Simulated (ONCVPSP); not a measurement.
# thorium (Th), ONCV: configuration errors across variants

| Quantity | Value |
| --- | --- |
| Element | thorium |
| Generator | ONCVPSP 4.0.1 |
| Type | optimised norm-conserving Vanderbilt (ONCV) |
| Functional | PBEsol |
| Relativity | fully relativistic |
| Frozen core | [Xe] 4f14 5d10 |
| Valence charge | 12 |
| Reference configuration | 6s2 6p6 6d2 7s1.5 (charge +0.5) |
| Partial waves | 6s+7s: rc 2.75 bohr, ncon 3, nbas 6, qcut 5.4 1/bohr, 3 projectors, debl 3.2 Ha; 6p: rc 2.85 bohr, ncon 3, nbas 6, qcut 5.7 1/bohr, 2 projectors, debl 3.9 Ha; 6d: rc 3.80 bohr, ncon 5, nbas 10, qcut 4.6 1/bohr, 1 projector; f scattering state at 0.28 Ha: rc 3.45 bohr, ncon 4, nbas 7, qcut 3.1 1/bohr, 2 projectors, debl 2.9 Ha |
| Local potential | polynomial inside 2.45 bohr (lpopt 2, dvloc0 2 Ha) |
| Core correction | Teter function, fcfact 4.25, rcfact 1.1 |

Open shells are filled in proportion to 2j + 1.

In the f channel the program set the typed energies aside and used -0.231, 2.669 Ha (j = l + 1/2; the other j can differ).

All-electron excitation energies from the reference (eV): (1) 6s2 6p6 6d2 7s2 -2.835; (2) 6s2 6p6 6d2 7s1 4.099; (3) 6s2 6p6 6d2 7s0 16.296; (4) 6s2 6p6 6d2 7s1 7p1 0.398.

Errors AE − PS in meV (a dash: test not solved or not reliable):

```tsv
change	(1)	(2)	(3)	(4)	bound ghosts	GHOST(+) flags above zero
base	-0.4	-0.5	-6.3	-21	none	p3/2, f7/2, f5/2
p: qcut 3.5	-0.4	-0.5	-5.8	+49	none	f7/2, f5/2
p: qcut 4	-0.4	-0.5	-5.7	+50	none	f7/2, f5/2
p: qcut 4.7	-0.4	-0.5	-5.9	+33	none	f7/2, f5/2
p: qcut 5.2	-0.4	-0.5	-6.3	-4.5	none	f7/2, f5/2
p: qcut 6.2	-0.4	-0.5	-5.8	–	none	f7/2, f5/2
p: qcut 6.7	-0.4	-0.5	-6.0	–	none	p3/2, f7/2, f5/2
p: qcut 7.3	-0.4	-0.5	-6.2	–	none	p3/2, f7/2, f5/2
p: qcut 8.5	-0.4	-0.5	-6.4	–	none	p3/2, f7/2, f5/2
```

Give the same row for: p: qcut 7.9.

-0.4, -0.5, -6.2, –; bound ghosts: none; GHOST(+) flags above zero: p3/2, f7/2, f5/2.

Time and hardware: 10 timed runs behind this needed 9.5 to 10 s of wall time each (median 9.9 s), on one thread (processor not recorded).
